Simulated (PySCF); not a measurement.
Group charges in `C#CC(=C)NC(=O)[SiH3]`

C₅H₇NOSi.
Numbering: `[CH:1]#[C:2][C:3](=[CH2:4])[NH:5][C:6](=[O:7])[SiH3:8]` (hydrogens: H9 on C1; H10, H11 on C4; H12 on N5; H13, H14, H15 on Si8)

Geometry (GFN2-xTB, Å), atoms numbered from 1 in this order:
```
atom  x, y, z in Å
C1     0.8935    3.2863   -0.3379
C2     0.3082    2.3105    0.0437
C3    -0.3627    1.1313    0.4699
C4    -1.3511    1.1776    1.3650
N5     0.1266   -0.0346   -0.1448
C6    -0.2846   -1.3219    0.0294
O7    -1.1779   -1.6482    0.7887
Si8    0.6157   -2.6659   -1.0074
H9     1.3887    4.1554   -0.6546
H10   -1.8586    0.2887    1.6875
H11   -1.6561    2.1210    1.7813
H12    0.8781    0.1224   -0.8012
H13    1.7177   -2.0145   -1.7280
H14    1.1117   -3.6790   -0.0843
H15   -0.3538   -3.2211   -1.9461
```

Atomic charges (e) from the PBE0/pcSseg-1 density (PySCF):

```json
{"atom": "C1", "Mulliken": "-0.3070", "IAO": "-0.2208", "Hirshfeld": "-0.0971", "ESP-fitted": "-0.3082"}
{"atom": "C2", "Mulliken": "+0.3220", "IAO": "-0.0390", "Hirshfeld": "-0.0454", "ESP-fitted": "-0.1856"}
{"atom": "C3", "Mulliken": "-0.1126", "IAO": "+0.0817", "Hirshfeld": "+0.0514", "ESP-fitted": "+0.4907"}
{"atom": "C4", "Mulliken": "-0.0453", "IAO": "-0.3268", "Hirshfeld": "-0.1017", "ESP-fitted": "-0.5976"}
{"atom": "N5", "Mulliken": "-0.4751", "IAO": "-0.2955", "Hirshfeld": "-0.0860", "ESP-fitted": "-0.5451"}
{"atom": "C6", "Mulliken": "+0.2209", "IAO": "+0.1842", "Hirshfeld": "+0.0896", "ESP-fitted": "+0.4632"}
{"atom": "O7", "Mulliken": "-0.4186", "IAO": "-0.4658", "Hirshfeld": "-0.2503", "ESP-fitted": "-0.4878"}
{"atom": "Si8", "Mulliken": "+0.4968", "IAO": "+0.5557", "Hirshfeld": "+0.3166", "ESP-fitted": "+0.2454"}
{"atom": "H9", "Mulliken": "+0.0549", "IAO": "+0.2078", "Hirshfeld": "+0.0975", "ESP-fitted": "+0.2867"}
{"atom": "H10", "Mulliken": "+0.1565", "IAO": "+0.1890", "Hirshfeld": "+0.0420", "ESP-fitted": "+0.2603"}
{"atom": "H11", "Mulliken": "+0.1221", "IAO": "+0.1672", "Hirshfeld": "+0.0533", "ESP-fitted": "+0.2278"}
{"atom": "H12", "Mulliken": "+0.2179", "IAO": "+0.2865", "Hirshfeld": "+0.1297", "ESP-fitted": "+0.3338"}
{"atom": "H13", "Mulliken": "-0.1104", "IAO": "-0.1313", "Hirshfeld": "-0.0780", "ESP-fitted": "-0.0913"}
{"atom": "H14", "Mulliken": "-0.0605", "IAO": "-0.0952", "Hirshfeld": "-0.0601", "ESP-fitted": "-0.0438"}
{"atom": "H15", "Mulliken": "-0.0615", "IAO": "-0.0975", "Hirshfeld": "-0.0619", "ESP-fitted": "-0.0485"}
```

Problem. Cut each of the bonds C1–C2, C2–C3, C3–N5, C4–C3, C6–N5 and Si8–C6 in turn and sum the charges on the side of the atom named first.

Solution. In e; the other side holds the opposite charge:

| bond cut | piece | atoms | Mulliken | IAO | Hirshfeld | ESP-fitted |
| --- | --- | --- | --- | --- | --- | --- |
| C1–C2 | CH | 2 | -0.252 | -0.013 | 0.000 | -0.021 |
| C2–C3 | C2H | 3 | +0.070 | -0.052 | -0.045 | -0.207 |
| C3–N5 | C4H3 | 7 | +0.191 | +0.059 | 0.000 | +0.174 |
| C4–C3 | CH2 | 3 | +0.233 | +0.029 | -0.006 | -0.110 |
| C6–N5 | CH3OSi | 6 | +0.067 | -0.050 | -0.044 | +0.037 |
| Si8–C6 | SiH3 | 4 | +0.264 | +0.232 | +0.117 | +0.062 |

Extremes among these pieces. Mulliken: lowest CH at C1, highest SiH3 at Si8; IAO: lowest C2H at C2, highest SiH3 at Si8; Hirshfeld: lowest C2H at C2, highest SiH3 at Si8; ESP-fitted: lowest C2H at C2, highest C4H3 at C3.

Problem. Do the schemes agree better on the pieces than on the single atoms at the cuts?

Solution. The spread between schemes averages 0.230 e for the pieces and 0.426 e for the atoms named first; it is smaller for the piece at 5 of the 6 cuts. On average they agree better on the pieces. The sign differs between schemes (beyond ±0.03 e) for C2H at C2, CH2 at C4 and CH3OSi at C6.

Geometry: GFN2-xTB, one conformer, isolated molecule.

Time and hardware: the PBE0/pcSseg-1 NMR shielding run behind this (15 atoms in its input) took 49 s of wall time on one thread of Arm Neoverse N1, with a peak memory of 0.82 GiB. The host was shared, so the time is rough.
